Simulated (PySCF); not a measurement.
## Structure revision by computed shifts

A compound C5H9FO3Si gives the data below (simulated from a calculation) and was assigned the structure `C/C(=C/C(=O)O)O[SiH2]CF`.

$^{13}$C{$^{1}$H} NMR (computed): δ 207.8 (C), 113.9 (CH), 99.7 (CH), 63.7 (CH), 32.4 (CH3).

$^{1}$H NMR (400 MHz, computed): δ 6.75 (m, 1H), 6.36 (m, 1H), 4.77 (s, 3H), 3.55 (m, 1H), 2.40 (s, 3H).

[PySCF 2.14.0 with density-fitted response routines: structure optimised with GFN2-xTB; PBE0/pcSseg-1 with gauge-including orbitals; equivalent nuclei averaged; no relativistic terms; no solvent model; a single conformation]

References, each an isolated molecule treated in the same way: $^{1}$H (σref 31.72), $^{13}$C (σref 186.93) against TMS.

**Question.** Compare with the shifts computed for the proposed structure, pairing carbons in order of shift.

**Answer.** Numbering as in the mapped SMILES `[CH3:1]/[C:2](=[CH:3]/[C:4](=[O:5])[OH:6])[O:7][SiH2:8][CH2:9][F:10]`. Hydrogens are named by the atom that carries them.

```tsv
atom	computed for proposal	given list	difference
C2	176.7	207.8	-31.1
C4	170.9	113.9	+57.0
C3	103.9	99.7	+4.2
C9	78.4	63.7	+14.7
C1	26.2	32.4	-6.2
```

The rms difference is 30.0 ppm and the largest +57.0 ppm at C4 (carboxylic acid carbon). The carbon types in order of shift don't match either: C, C, CH, CH2, CH3 for the proposal against C, CH, CH, CH, CH3 in the data. The proposal doesn't fit.

**Question.** Which isomer fits?

**Answer.** `CC(=O)[C@@H]1[C@H](O[SiH3])O[C@H]1F`.

1. Carbon types of the structure: 1 × C, 3 × CH, 1 × CH3, leaving 3 H on heteroatoms.
2. δC 207.8: ketone carbonyl carbon; low-lying n→π* states of the double bond to the heteroatom give a large paramagnetic term (-269 ppm).
3. δC 113.9: sp3 CH bonded to F and O; 2 electronegative neighbours deshield it.
4. δC 99.7: sp3 carbon bearing two oxygens; 2 electronegative neighbours deshield it.
5. δC 63.7: sp3 CH α to a carbonyl.

The data come from this structure; uniqueness wasn't tested.

Splittings by $^{19}$F in the carbon and heteronuclear signals aren't shown, as no couplings were computed. Shifts are as computed. Against solution values, carbons near 30 ppm lie about +3 ppm off and those near 130 ppm about +5 ppm. Of 1309 compounds with measured shifts, 239 miss one by over three times the rms of a fit or turn the order of signals round; such compounds aren't used in these exercises. No couplings were computed; multiplicities are counted from neighbouring protons, with m where these are inequivalent, close in shift, in a saturated or five-membered ring or joined by F or P, and br s for small geminal =CH2 splittings.

Run times: of two timed runs behind this (PBE0/pcSseg-1 NMR shielding; inputs of 19 atoms), the shorter took 39 s of wall time and the longer 69 s, on one thread of Arm Neoverse V1 or Arm Neoverse V2. The hosts were shared with other jobs.
